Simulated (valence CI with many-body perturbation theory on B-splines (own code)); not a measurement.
**Valence orbitals of Lv66+**

Method: valence CI with perturbative core correlation (CI+MBPT): four valence electrons over a frozen Dirac-Fock core [Kr] 4d10, radial functions for each j: 8 s, 8 p, 9 d, 9 f, 6 g, 3 h, 2 i, with the one-electron correlation potential Σ1 (screened to all orders), the two-electron term Σ2, the three-electron term Σ3, Breit, model QED; selected single and double excitations, second order for the rest (own B-spline code, finite nucleus).

No measured spectrum was set against this ion. As an estimate, large intervals hold to a few tenths of a per cent, small ones and those within an open d or f shell to about a per cent. Only levels of the ground parity were solved; by the run's estimate the other parity begins above the list, which can be wrong where configurations are misplaced. The start configuration was taken from a lighter ion of the sequence.

These are the spectroscopic orbitals of the CI (the correlating ones are not listed), shaped by the core and the other valence electrons. h is the expectation value of the core's Dirac-Fock operator, without the valence repulsion; Σ1 is computed up to l = 3 at one energy for each symmetry, that of its lowest orbital but kept below the first core excitation, so for empty shells it is not the orbital's own correlation shift; Breit and QED include the response of the core.

```tsv
Orbital	h (hartree)	Σ1 (cm⁻¹)	Breit (cm⁻¹)	QED (cm⁻¹)	⟨r⟩ (bohr)
5s1/2	-147.09	-24296	39922	25887	0.3663
6s1/2	-94.507	-8494	19566	13096	0.5712
7s1/2	-65.955	-4284	11116	7661	0.8186
5p1/2	-142.65	-24976	60121	6430	0.3657
6p1/2	-92.141	-9009	30762	3370	0.5723
7p1/2	-64.539	-4567	17201	1978	0.8237
5p3/2	-125.84	-15610	23047	6375	0.4180
6p3/2	-83.341	-6713	12496	3518	0.6347
7p3/2	-59.33	-3620	8973	2123	0.8977
5d3/2	-119.23	-17715	21309	-669	0.4143
6d3/2	-79.718	-7612	11871	-331	0.6369
7d3/2	-57.135	-4123	7225	-188	0.9058
5d5/2	-116.32	-16088	14457	340	0.4260
6d5/2	-78.143	-6989	7978	225	0.6507
7d5/2	-56.181	-3795	4973	149	0.9220
4f5/2	-178.94	-34128	20812	-3800	0.2115
5f5/2	-108.94	-18452	9533	-1341	0.4084
4f7/2	-176.83	-31914	9479	-2287	0.2156
5f7/2	-108.03	-17403	4655	-740	0.4129
5g7/2	-101.57		1039	-627	0.3804
5g9/2	-101.24		-899	-365	0.3827
```

Among the shells of the start configuration 4f4, Σ1 is largest in size for 4f5/2, where it is 0.087 % of h.

Lowest root of each symmetry, sizes in configuration state functions:

```
 J  Parity  Roots  Reference  Variational  Second order  Change by selected CI (cm⁻¹)  Change by second order (cm⁻¹)
 0    even      4         14         9389         19707                        -13263                             -2
 1    even      5         30        22446         10723                         -8175                             -4
 2    even     11         52        24433         26576                         -9971                            -23
 3    even      9         54        23038         38818                         -8489                            -74
 4    even     12         59        23599         43017                         -8247                            -56
 5    even      9         48        22967         41329                         -6833                            -61
 6    even      9         39        23411         34220                         -7398                            -82
 7    even      5         25        22883         24523                         -7144                            -42
 8    even      5         18        23399         13205                         -7140                            -12
 9    even      2          7        17680          8353                         -6754                             -7
10    even      2          3        13172          4234                         -7185                             -4
```

A run of the calculation behind this needed 4.7 min of wall time on one thread of Intel Xeon Platinum 8375C (Ice Lake). The host was shared, so the time is rough.
